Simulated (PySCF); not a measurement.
An unknown is described by computed data only.

Elements present: C, H and N. Monoisotopic mass: 107.0735 u.

| Quantity | Value |
| --- | --- |
| Rotational structure | rotational constants A, B, C: 3.680, 1.810, 1.224 GHz [PBE0-D3(BJ)/def2-TZVP] |
| Dipole | 1.48 D [B97-2/pcSseg-2] |
| 1H NMR | chemical shifts (computed TMS as zero) by class: 7.26 (1 H), 6.73 (1 H), 6.59 (1 H), 6.54 (1 H), 3.30 (2 H), 2.32 (3 H) ppm [GIAO B97-2/pcSseg-2] |
| 13C NMR | chemical shifts (computed TMS as zero) by class: 154.6 (1 C), 147.4 (1 C), 136.3 (1 C), 123.9 (1 C), 119.5 (1 C), 115.7 (1 C), 24.6 (1 C) ppm [GIAO B97-2/pcSseg-2] |
| NMR, other nuclei | isotropic shieldings of nuclei other than C and H, by class: 189 (1 N) ppm [GIAO B97-2/pcSseg-2] |

Gas-phase values; electronic properties from PySCF, density fitting. Levels stand in brackets. Isolated species at its PBE0-D3(BJ)/def2-TZVP geometry, gas phase. NMR classes are plain means over equivalent atoms (diastereotopic ones count apart unless rotation or inversion swaps them), as if these changed places fast.

Problem. Which formula fits the mass and the elements?

Solution. C7H9N (calculated 107.0735). No other formula that holds each of these elements comes within 0.0003 u with a fitting electron parity and a possible valence count.

Problem. Propose a structure and show how it fits.

Solution. Numbering: `[CH3:1][c:2]1[cH:3][cH:4][cH:5][c:6]([NH2:7])[cH:8]1`. Its formula, C7H9N, gives 4 degrees of unsaturation: 1 ring and 3 π bonds in the structure found (Kekulé form). 7 carbons fall into 7 classes; from least to most shielded: aromatic carbon bearing nitrogen [C6] (154.6 ppm), substituted aromatic carbon [C2] (147.4 ppm), aromatic CH carbon [C4] (136.3 ppm), aromatic CH carbon [C3] (123.9 ppm), aromatic CH carbon [C8] (119.5 ppm), aromatic CH carbon [C5] (115.7 ppm), benzylic-type carbon [C1] (24.6 ppm). Hydrogen classes from least to most shielded: 1 H on an aromatic CH carbon, C4 (7.26 ppm), 1 H on an aromatic CH carbon, C3 (6.73 ppm), 1 H on an aromatic CH carbon, C8 (6.59 ppm), 1 H on an aromatic CH carbon, C5 (6.54 ppm), 2 H on an aniline-type nitrogen, N7 (3.30 ppm), 3 H on a benzylic-type carbon, C1 (2.32 ppm). The other shieldings belong to: 189 ppm, aniline-type nitrogen [N7]. By its constants the optimised geometry is an asymmetric top. Structure: m-toluidine, `Cc1cccc(N)c1`. Computed isomers that give other values at the same levels: `Cc1cccc(C)n1` (13C chemical shifts (computed TMS as zero) by class: 166.9 (2 C), 142.0 (1 C), 125.0 (2 C), 27.4 (2 C) ppm); `Cc1ccc(N)cc1` (rotational constant A: 5.534 GHz; this holds for the one conformer computed); `NCc1ccccc1` (13C chemical shifts (computed TMS as zero) by class: 155.8 (1 C), 135.9 (2 C), 134.1 (2 C), 133.2 (1 C), 54.6 (1 C) ppm). The assignments are read from this structure; whether some other isomer fits the data as well wasn't checked.

Conformer computed: `[CH3:1][c:2]1[cH:3][cH:4][cH:5][c:6]([NH2:7])[cH:8]1`: H–N7–C6–C5 -25°, H–N7–C6–C5 -159°.

Wall time of the runs with 17 atoms in the input: B97-2/pcSseg-2 NMR shielding (3 runs), 62 s to 3.1 min each; PBE0-D3(BJ)/def2-TZVP geometry optimisation (2 runs), 3.4 to 4.9 min each. They ran on 2 threads of various Intel Xeon processors. Each time covers all that its run computed. The hosts were shared, so the times are rough.
